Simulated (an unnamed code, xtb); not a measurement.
C3H6Mg: which of two structures lies lower

We compare I, `C/C=[CH]\[MgH]`, a singlet, with II, a singlet given by its coordinates. Both are isolated molecules in the gas phase, relaxed with PBE0-D3(BJ)/def2-SVP.

I (Å):

```xyz
10

C     0.1995    0.7999    0.6963
C    -0.6005   -0.2834    0.0421
C    -0.4549   -1.6075    0.2350
Mg    0.9692   -2.4078    1.5315
H    -0.4431    1.4855    1.2747
H     0.9615    0.3980    1.3889
H     0.7256    1.4214   -0.0484
H    -1.3682    0.0940   -0.6544
H    -1.1515   -2.2282   -0.3503
H     2.1285   -3.0786    2.5877
```

II (Å):

```xyz
10

C     0.1514    0.6727   -0.8086
C     0.6056   -0.4696   -1.4493
C     0.6610    1.2207    0.4035
Mg    0.0950   -0.8752    0.8721
H    -0.1865   -2.2367    1.8408
H     1.7430    1.1215    0.5880
H     0.2221    2.1432    0.7885
H    -0.8169    1.0678   -1.1516
H     0.1017   -0.8572   -2.3355
H     1.6273   -0.8383   -1.2702
```

Close contacts (Å): C1–C2 1.39, C1–C3 1.42, C1–Mg4 2.29, C2–Mg4 2.41, C3–Mg4 2.22, C1–H8 1.10, C2–H9 1.09, C2–H10 1.10, C3–H6 1.10, C3–H7 1.09, Mg4–H5 1.69.

Question: Which of the two would you expect CCSD(T)/def2-TZVP electronic energies to favour?

Answer: Structure II; the calculation gives E(II) − E(I) = −1.48 kcal/mol.

How the difference moves with the method:

```tsv
level	geometry	E(II) − E(I) (kcal/mol)	departure from the last row (kcal/mol)	job, with rough time for the two
PBE0-D3(BJ)/def2-SVP	PBE0-D3(BJ)/def2-SVP	−1.93	−0.45	optimisation, 69 s
HF/def2-TZVP	PBE0-D3(BJ)/def2-SVP	+1.97	+3.46	part of the CCSD(T) run
MP2/def2-TZVP	PBE0-D3(BJ)/def2-SVP	−2.84	−1.35	part of the CCSD(T) run
CCSD(T)/def2-TZVP	PBE0-D3(BJ)/def2-SVP	−1.48		single point, 83 s
```

HF/def2-TZVP puts the two in the other order. The largest departure from CCSD(T)/def2-TZVP is that of HF/def2-TZVP, 3.46 kcal/mol. Levels run at GFN2-xTB geometries aren't shown.

With harmonic frequencies from PBE0-D3(BJ)/def2-SVP (ideal gas, rigid rotor, one conformer each, 298.15 K, 1 atm): the zero-point term adds −0.61 kcal/mol; ΔH is −2.12 and ΔG −1.96 kcal/mol.

The correlated steps freeze 4 core orbitals; the last core shell of Mg is correlated, in a basis made for valence electrons. Mirror images aren't counted in ΔG. Run with the unnamed code; the last row on 2 threads of Intel(R) Xeon(R) Platinum 8259CL CPU @ 2.50GHz (Skylake/Cascade Lake) on a shared host.
